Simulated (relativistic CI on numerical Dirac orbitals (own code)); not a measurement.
Cubic crystal-field splitting of Md2+ by operator equivalents

Problem. Md2+ (5f13) sits in a cubic field with the Wybourne parameters B⁴₀ = 1440 and B⁶₀ = 570 cm⁻¹. Find the levels of its ground J multiplet, neglecting the mixing with the other J.

Working.
1. One f hole has the ground level ²F7/2 with g_J = 8/7 and the Stevens factors β = −2/1155 and γ = 4/27027.
2. Stevens form: B₄ = β B⁴₀/8 = -0.3117 and B₆ = γ B⁶₀/16 = 0.00527 cm⁻¹, in H = B₄(O₄⁰ + 5O₄⁴) + B₆(O₆⁰ − 21O₆⁴).
3. For J = 7/2 the eigenvalues are E(Γ6) = 840B₄ − 25200B₆ = -394.7, E(Γ7) = −1080B₄ − 15120B₆ = 256.9 and E(Γ8) = 120B₄ + 20160B₆ = 68.9 cm⁻¹.
4. Order and energies above the lowest: Γ6 0.0, Γ8 463.6, Γ7 651.6 cm⁻¹. A Γ6 ground doublet has the isotropic |g| = 2.667.

Check. Diagonalising spin-orbit coupling (free-ion gap 15839 cm⁻¹, from a Dirac-Coulomb-Breit calculation) and field together in all 14 states gives Γ6 0.0, Γ8 455.9, Γ7 651.4 cm⁻¹, with |g| = 2.667. The other multiplet starts at 16104 cm⁻¹; the differences from the hand values come from J mixing and grow with the ratio of the field to that gap.
